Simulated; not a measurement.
Cf13+, configuration [Hg] 5f3 6p2 (the NIST ground configuration). All-electron calculation, scalar-relativistic Kohn-Sham, exchange-only LDA, spin-polarised, spherical densities, point nucleus; open shells are filled with parallel spins first (spin-orbit coupling, left out, can overturn this in heavy ions). Program: a radial shooting solver on a logarithmic mesh with Libxc functionals.

Unscreened Slater integrals over Kohn-Sham orbitals (eV). They are taken over the spin-up orbitals.

\begin{tabular}{lr}
integral & value \\ \hline
F0(6p,6p) & 18.811 \\
F2(6p,6p) & 10.380 \\
F0(6p,5f) & 21.344 \\
F2(6p,5f) & 9.4875 \\
G2(6p,5f) & 4.8435 \\
G4(6p,5f) & 3.9332 \\
F0(6p,6s) & 19.913 \\
G1(6p,6s) & 12.679 \\
F0(6p,5d) & 22.302 \\
F2(6p,5d) & 8.4365 \\
G1(6p,5d) & 2.4655 \\
G3(6p,5d) & 2.4732 \\
F0(5f,5f) & 27.018 \\
F2(5f,5f) & 14.044 \\
F4(5f,5f) & 9.4365 \\
F6(5f,5f) & 7.0355 \\
F0(5f,6s) & 23.380 \\
G3(5f,6s) & 6.4477 \\
F0(5f,5d) & 29.422 \\
F2(5f,5d) & 14.992 \\
F4(5f,5d) & 10.018 \\
G1(5f,5d) & 18.465 \\
G3(5f,5d) & 11.629 \\
G5(5f,5d) & 8.3909 \\
F0(6s,6s) & 21.384 \\
F0(6s,5d) & 24.674 \\
G2(6s,5d) & 4.3978 \\
F0(5d,5d) & 32.757 \\
F2(5d,5d) & 17.404 \\
F4(5d,5d) & 11.938 \\
\end{tabular}

Derived for the open shells (J is the average intra-shell exchange parameter used in DFT+U). 5f: F4/F2 = 0.672, F6/F2 = 0.501, J = (286 F2 + 195 F4 + 250 F6)/6435 = 1.183 eV. 6p: J = F2/5 = 2.076 eV.

Cost: the calculation behind this took 0.37 s of wall time on one thread (processor not recorded).
